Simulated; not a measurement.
Ionisation ladder of indium, from In22+ to In43+. Each ion is in the ground configuration listed by NIST, and IE = E(next ion) - E(this ion). Method: non-relativistic Kohn-Sham, TPSS, spin-polarised, spherical densities, point nucleus; open shells are filled with parallel spins first (spin-orbit coupling, left out, can overturn this in heavy ions); meta-GGA in the generalised Kohn-Sham scheme; relativity is left out, which matters for an element this heavy; computed with a radial shooting solver on a logarithmic mesh with Libxc functionals.

| species | configuration | IE, Delta-SCF (eV) | <r> HOMO (bohr) | IE, NIST (eV) | kind | error (eV) |
|---|---|---|---|---|---|---|
| In22+ | [Ar] 3d9 | 1117.6 | 0.311 | 1109 | theory | +8.6 |
| In23+ | [Ar] 3d8 | 1186.7 | 0.306 | 1181 | theory | +5.7 |
| In24+ | [Ar] 3d7 | 1257.0 | 0.302 | 1255 | theory | +2.0 |
| In25+ | [Ar] 3d6 | 1328.3 | 0.299 | 1328 | theory | +0.3 |
| In26+ | [Ar] 3d5 | 1423.1 | 0.293 | 1413 | theory | +10.1 |
| In27+ | [Ar] 3d4 | 1499.1 | 0.289 | 1496 | theory | +3.1 |
| In28+ | [Ar] 3d3 | 1576.2 | 0.286 | 1575 | theory | +1.2 |
| In29+ | [Ar] 3d2 | 1654.4 | 0.282 | 1659 | theory | -4.6 |
| In30+ | [Ar] 3d1 | 1733.5 | 0.279 | 1738 | theory | -4.5 |
| In31+ | [Ar] | 1956.5 | 0.314 | 1961 | semi-emp. | -4.5 |
| In32+ | [Ne] 3s2 3p5 | 2025.9 | 0.312 | 2029 | semi-emp. | -2.6 |
| In33+ | [Ne] 3s2 3p4 | 2094.3 | 0.309 | 2111 | semi-emp. | -16.7 |
| In34+ | [Ne] 3s2 3p3 | 2187.6 | 0.306 | 2207 | semi-emp. | -19.4 |
| In35+ | [Ne] 3s2 3p2 | 2259.7 | 0.304 | 2317 | semi-emp. | -57.3 |
| In36+ | [Ne] 3s2 3p1 | 2330.4 | 0.302 | 2373 | semi-emp. | -42.6 |
| In37+ | [Ne] 3s2 | 2476.9 | 0.315 | 2555 | semi-emp. | -78.1 |
| In38+ | [Ne] 3s1 | 2553.5 | 0.313 | 2628.8 | semi-emp. | -75.3 |
| In39+ | [Ne] | 6104.9 | 0.112 | 6126 | semi-emp. | -21.1 |
| In40+ | [He] 2s2 2p5 | 6301.7 | 0.111 | 6331 | semi-emp. | -29.3 |
| In41+ | [He] 2s2 2p4 | 6494.0 | 0.110 | 6554 | semi-emp. | -60.0 |
| In42+ | [He] 2s2 2p3 | 6763.5 | 0.109 | 6770 | semi-emp. | -6.5 |
| In43+ | [He] 2s2 2p2 | 6968.8 | 0.108 | 7196 | semi-emp. | -227.2 |

Reference values: NIST Atomic Spectra Database (exp. = measured, semi-emp. = semi-empirical, theory = theoretical value adopted there). Errors are taken from the NIST values before rounding. The ionisation energy per charge of the ion left behind rises most, in proportion, at In39+ ([Ne]), from 65.474 to 152.62 eV. Against the entries that are not theoretical the mean signed error is -1.3 % and the largest -3.2 %. Relativity is left out here, which matters for elements this heavy. Open shells are spherical and high-spin; term and fine-structure splittings are not resolved.

Time and hardware: 23 timed runs behind this took 0.04 to 0.11 s of wall time each (median 0.08 s), on one thread (processor not recorded).
